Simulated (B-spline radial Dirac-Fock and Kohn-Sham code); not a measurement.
ΔSCF core binding energies without Breit or QED terms, calculated with a radial atomic solver.

A sound run for atomic thorium in the configuration [Rn] 6d2 7s2: The ground state converged in 12 iterations, with total energy -26510.48837 Ha, virial ratio 1.82738 and highest orbital energy -5.70 eV. ΔSCF binding energies: K (1s) 110332.2 eV, L3 (2p3/2) 16362.4 eV, M5 (3d5/2) 3347.8 eV.

A second run, with one unsound setting: The ground state converged in 12 iterations, with total energy -22278.60971 Ha, virial ratio 2.08220 and highest orbital energy -4.11 eV. ΔSCF binding energies: K (1s) 66267.4 eV, L3 (2p3/2) 16452.4 eV, M5 (3d5/2) 3445.6 eV.

```
iter   energy (Ha)        error
   1   -22275.45288825  4.25e+00
   2   -22277.74463786  1.80e-01
   3   -22278.54042026  3.73e-02
   4   -22278.59776706  1.95e-02
   5   -22278.60828993  4.07e-03
   6   -22278.60947974  2.04e-03
   7   -22278.60965882  9.36e-04
   8   -22278.60970406  2.73e-04
   9   -22278.60971071  5.65e-05
  12   -22278.60971103  1.73e-07
```

Q: Which fault fits the second run best?
A. speed of light below Z
B. tolerance below the noise
C. damping too heavy
D. nuclear radius in wrong units

A: D. The input had radius_factor = 100.0: radius_factor inflates the nucleus far beyond its size, which weakens the binding of the inner electrons.
